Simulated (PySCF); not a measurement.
Isomers of C4H8SSi2, mass 143.989 u with the commonest isotopes. Level of theory: CAM-B3LYP/def2-SVPD in PySCF (dipole) on a GFN2-xTB geometry, gas phase. One conformer each, none proved a minimum here; rigid rotors.

Task: Order these by rotational constant C, largest first.
A. `[CH:1]#[C:2][SiH2:3]/[CH:4]=[CH:5]\[S:6][SiH3:7]` with C2–Si3–C4–C5 180°, C4–C5–S6–Si7 180°
B. `[SiH3:1][S:2][SiH:3]1[CH:4]=[CH:5][CH:6]=[CH:7]1` with Si1–S2–Si3–C4 -51°
C. `[CH:1]#[C:2][C@@H:3]1[SiH2:4][SiH2:5][CH2:6][S:7]1` with C2–C3–Si4–Si5 -85°, C3–Si4–Si5–C6 -5°, Si4–Si5–C6–S7 -28°, Si5–C6–S7–C3 53°
D. `[CH:1]#[C:2][SiH2:3]/[CH:4]=[CH:5]/[S:6][SiH3:7]` with C2–Si3–C4–C5 1°, C4–C5–S6–Si7 -1°
E. `[CH2:1]=[C:2]1[CH:3]=[C:4]([S:5][SiH3:6])[SiH2:7]1` with C3–C4–S5–Si6 2°

Result: C (1122 MHz), B (775.5 MHz), E (663.2 MHz), D (514.5 MHz), A (464.1 MHz).

Task: Order these by radius of gyration √(Σ m r²/M), smallest first.
A. `[CH:1]#[C:2][SiH2:3]/[CH:4]=[CH:5]/[S:6][SiH3:7]` with C2–Si3–C4–C5 1°, C4–C5–S6–Si7 -1°
B. `[CH:1]#[C:2][SiH2:3]/[CH:4]=[CH:5]\[S:6][SiH3:7]` with C2–Si3–C4–C5 180°, C4–C5–S6–Si7 180°
C. `[CH:1]#[C:2][C@@H:3]1[SiH2:4][SiH2:5][CH2:6][S:7]1` with C2–C3–Si4–Si5 -85°, C3–Si4–Si5–C6 -5°, Si4–Si5–C6–S7 -28°, Si5–C6–S7–C3 53°
D. `[SiH3:1][S:2][SiH:3]1[CH:4]=[CH:5][CH:6]=[CH:7]1` with Si1–S2–Si3–C4 -51°
E. `[CH2:1]=[C:2]1[CH:3]=[C:4]([S:5][SiH3:6])[SiH2:7]1` with C3–C4–S5–Si6 2°

Result: C (1.957 Å), D (2.180 Å), E (2.309 Å), A (2.620 Å), B (2.757 Å).

Task: Order these by dipole moment, smallest first.
A. `[CH:1]#[C:2][C@@H:3]1[SiH2:4][SiH2:5][CH2:6][S:7]1` with C2–C3–Si4–Si5 -85°, C3–Si4–Si5–C6 -5°, Si4–Si5–C6–S7 -28°, Si5–C6–S7–C3 53°
B. `[CH2:1]=[C:2]1[CH:3]=[C:4]([S:5][SiH3:6])[SiH2:7]1` with C3–C4–S5–Si6 2°
C. `[SiH3:1][S:2][SiH:3]1[CH:4]=[CH:5][CH:6]=[CH:7]1` with Si1–S2–Si3–C4 -51°
D. `[CH:1]#[C:2][SiH2:3]/[CH:4]=[CH:5]\[S:6][SiH3:7]` with C2–Si3–C4–C5 180°, C4–C5–S6–Si7 180°

Result: B (0.88 D), A (1.31 D), C (1.45 D), D (2.03 D).

```csv
SMILES,point group,Ia (u·Å²),Ib (u·Å²),Ic (u·Å²),κ,μa (D),μb (D),μc (D)
[SiH3]S[SiH]1C=CC=C1,C1,154.24,562.48,651.65,-0.90,0.60,1.30,0.23
C#C[SiH2]/C=C\S[SiH3],Cs,65.84,1034.79,1088.88,-0.99,1.50,1.36,0.00
C=C1C=C(S[SiH3])[SiH2]1,near Cs,168.01,605.85,761.98,-0.85,0.18,0.86,0.03
C#C[C@@H]1[SiH2][SiH2]CS1,C1,276.77,375.59,450.28,-0.37,0.66,0.76,0.83
C#C[SiH2]/C=C/S[SiH3],Cs,152.44,841.64,982.31,-0.94,0.35,0.75,0.00
```

Time and hardware: 5 timed runs behind this (TDDFT CAM-B3LYP/def2-SVPD; inputs of 15 atoms) took 90 s to 1.7 min of wall time each (median 91 s), on one thread of Arm Neoverse N1 or Arm Neoverse V1. The hosts were shared with other jobs.
